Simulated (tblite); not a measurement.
Species: C3H11O3PSi2.
SMILES with atom numbers: `[CH3:1][C@@H:2]([CH:3]=[O:4])[O:5][Si@@H:6]([PH2:7])[O:8][SiH3:9]` (hydrogens: H10, H11, H12 on C1; H13 on C2; H14 on C3; H15 on Si6; H16, H17 on P7; H18, H19, H20 on Si9)

Structure used (GFN2-xTB), in Å, numbered top down from 1:
```
atom  x, y, z in Å
C1    -3.0694   -0.0102   -0.0061
C2    -1.6371    0.5364    0.0295
C3    -1.2171    0.7565    1.4568
O4    -0.2751    0.2332    1.9746
O5    -0.7874   -0.3154   -0.6577
Si6    0.7166   -0.8217   -0.3230
P7     1.1902   -1.6328   -2.3488
O8     1.7024    0.4369   -0.0728
Si9    3.0950    1.1316    0.3758
H10   -3.7572    0.6876    0.4631
H11   -3.1099   -0.9650    0.5124
H12   -3.3630   -0.1651   -1.0402
H13   -1.6147    1.5239   -0.4616
H14   -1.8748    1.4542    2.0074
H15    0.8489   -1.7634    0.7814
H16    2.3579   -2.2533   -1.9459
H17    0.4507   -2.7908   -2.2024
H18    3.0023    2.4759   -0.1908
H19    4.1981    0.3554   -0.1906
H20    3.1385    1.1370    1.8359
```

Calculated harmonic vibrations of the isolated species, GFN2-xTB (tblite), most abundant isotopes, no scaling. The method is semi-empirical: single wavenumbers can be off by several per cent or more. Modes of hydrogen on phosphorus and silicon can be 10 to 20 % off. One conformer, not necessarily the lowest. The optimisation stopped once no atom felt more than 0.01 eV/Å.

Lowest wavenumbers of the output (negative numbers stand for imaginary wavenumbers):
```
mode    cm-1
  1     -22.2
  2      18.4
  3      40.8
  4      61.2
  5      70.0
  6      98.3
  7     106.4
  8     120.4
```

Question: Is this structure a minimum?

Answer: Not by this Hessian. 1 mode is imaginary beyond 20i (22i cm⁻¹), so at this level the point lies at or near a first-order saddle. The curvature is small, so loose convergence or finite differences may be the whole cause.

Question: Which atoms move in the imaginary mode?

Answer: 22i: Si9 (oxygen-bound silicon) 29 %, H20 (Si–H hydrogen) 18 %, H19 (Si–H hydrogen) 17 %. These are shares of the mass-weighted motion.

Question: What is the remedy?

Answer: Step along that mode in both directions, optimise again with tighter thresholds and repeat the frequencies. The zero-point energy of this point (83.1 kcal/mol) counts the 53 real modes alone, and thermal corrections from it aren't those of a minimum.

The GFN2-xTB harmonic vibrations run behind this (20 atoms in its input) took 3.8 s on one thread of Intel Xeon at 2.5 GHz, with a peak memory of 0.18 GiB. The host was shared with other jobs.
